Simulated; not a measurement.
Values are calculated unless marked as measured or tabulated.
Rn3+, configuration [Hg] 6p3 (the NIST ground configuration).

Level of theory: Dirac Kohn-Sham, LDA (Slater exchange, Perdew-Wang correlation), spin-unpolarised, spherical densities, finite nucleus; open shells are shared between the two j in proportion to 2j + 1; Fermi nuclear charge, rms radius 5.6915 fm (a radial shooting solver on a logarithmic mesh with Libxc functionals).

Energy parts (hartree):
| part | energy |
|---|---|
| total | -23597.3728 |
| kinetic | 27944.3513 |
| electron-nucleus | -60027.3681 |
| Hartree | 8896.4638 |
| exchange-correlation | -410.8199 |

Orbitals (lengths in bohr, moments of r in powers of bohr; <r^-3> diverges for s and p1/2):
orbital,occ.,eigenvalue (hartree),<r>,<1/r>,<r^-3>
1s1/2,2,-3612.917,0.01506,109.1,-
2s1/2,2,-658.3348,0.06257,27.22,-
2p1/2,2,-634.0075,0.05104,27.19,-
2p3/2,4,-533.0357,0.06046,21.08,27690
3s1/2,2,-162.2977,0.1627,9.959,-
3p1/2,2,-151.1452,0.1533,9.878,-
3p3/2,4,-128.3130,0.1704,8.269,6667
3d3/2,4,-109.9959,0.1475,8.174,1178
3d5/2,6,-105.2111,0.1527,7.828,940.2
4s1/2,2,-39.53542,0.3568,4.252,-
4p1/2,2,-34.60451,0.3564,4.146,-
4p3/2,4,-28.85551,0.3918,3.588,1689
4d3/2,4,-20.82086,0.3925,3.400,274.9
4d5/2,6,-19.74934,0.4036,3.279,213.9
4f5/2,6,-9.24907,0.4044,2.975,49.70
4f7/2,8,-8.99006,0.4102,2.929,46.87
5s1/2,2,-8.53489,0.7689,1.826,-
5p1/2,2,-6.73854,0.8101,1.711,-
5p3/2,4,-5.52513,0.8945,1.505,353.1
5d3/2,4,-2.93949,1.052,1.256,43.26
5d5/2,6,-2.77428,1.085,1.211,33.05
6s1/2,2,-1.87972,1.775,0.7365,-
6p1/2,1,-1.41406,2.006,0.6444,-
6p3/2,2,-1.23386,2.219,0.5748,52.23

The highest occupied level is 6p3/2 at -33.575 eV. For comparison, the ionisation energy in NIST's Atomic Spectra Database is 37 eV (theoretical). In exact Kohn-Sham theory the highest level is minus the ionisation energy, but local and semilocal functionals leave it too shallow, through self-interaction and a potential that decays too fast; potentials with the right tail come closer. The density falls to 0.001 e/bohr^3 at r = 3.77 bohr.

Beside tabulated values, note that spin-unpolarised runs miss the spin-polarisation part of the exchange energy of open shells.

Cost: the run behind this needed 0.15 s of wall time on one thread (processor not recorded).
